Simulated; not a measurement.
Mean bond length (Å) of eight boron compounds: PBE-D3(BJ) beside B3LYP-D3(BJ), computed with an electronic-structure code for isolated molecules in the bases named; differences from unrounded values. The eight are the first of their class met in an unordered collection, after screening for sound electronic states; none was chosen by its value. Each level has its own optimised geometry.

| molecule | basis | B3LYP-D3(BJ) | PBE-D3(BJ) | difference |
|---|---|---|---|---|
| C4H10BN, SMILES CC1CB(N)C1 | def2-SVP | 1.255 | 1.261 | 0.006 |
| C₅H₉B, SMILES CCB(C#C)C | def2-SVP | 1.239 | 1.245 | 0.006 |
| C4H7BO, SMILES C#CCB(O)C | def2-SVP | 1.231 | 1.238 | 0.007 |
| C4H6BF, SMILES C=C=CB(F)C | def2-SVP | 1.244 | 1.251 | 0.007 |
| C₂H₆BFO₂, SMILES C[C@@H](F)B(O)O | def2-SVP | 1.236 | 1.243 | 0.008 |
| C4H8BF, SMILES CB(C)/C=C\F | def2-SVP | 1.247 | 1.253 | 0.006 |
| C3H6BFO, SMILES FCB1CCO1 | def2-SVP | 1.295 | 1.302 | 0.007 |
| C₃H₇BO₂, SMILES C[C@@H]1COB1O | def2-SVP | 1.264 | 1.271 | 0.007 |

PBE-D3(BJ) lies below B3LYP-D3(BJ) in 0 and above it in 8 of the eight; the mean signed difference is 0.007 and the largest 0.008 Å.
